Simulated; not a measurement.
Trend from Fe3+ to Hs3+: ionisation energy by Delta-SCF between NIST ground configurations, and size. Method: scalar-relativistic Kohn-Sham, r2SCAN, spin-unpolarised, spherical densities, finite nucleus; meta-GGA in the generalised Kohn-Sham scheme; Fermi nuclear charge, rms radius of each element as measured or else 0.836 A^(1/3) + 0.57 fm; computed with a radial shooting solver on a logarithmic mesh with Libxc functionals.

| species | configuration | configuration of the ion | IE (eV) | NIST (eV) | kind | -e(HOMO) (eV) | outermost | <r> outermost (bohr) | r at 0.001 e/bohr^3 (bohr) |
|---|---|---|---|---|---|---|---|---|---|
| Fe3+ | [Ar] 3d5 | [Ar] 3d4 | 52.946 | 54.91 | exp. | 43.099 (3d) | 3d | 0.986 | 2.73 |
| Ru3+ | [Kr] 4d5 | [Kr] 4d4 | 44.430 | 45 | theory | 37.301 (4d) | 4d | 1.43 | 3.21 |
| Os3+ | [Xe] 4f14 5d5 | [Xe] 4f14 5d4 | 41.445 | 41 | theory | 34.967 (5d) | 5d | 1.60 | 3.38 |
| Hs3+ | [Rn] 5f14 6d4 7s1 | [Rn] 5f14 6d4 | 37.528 | 37.7 | semi-emp. | 33.249 (7s) | 7s | 2.37 | 3.76 |

Reference values: NIST Atomic Spectra Database (exp. = measured, semi-emp. = semi-empirical, theory = theoretical value adopted there). Spin polarisation and multiplet splitting are left out, so open shells lie too high by an amount that depends on their filling. Spin-orbit splitting is averaged out at the scalar-relativistic level.

Beside tabulated values, note that spin-unpolarised runs miss the spin-polarisation part of the exchange energy of open shells, and scalar-relativistic runs lack spin-orbit coupling.

Time and hardware: 8 timed runs behind this needed 0.07 to 0.18 s of wall time each (median 0.12 s), on one thread (processor not recorded).
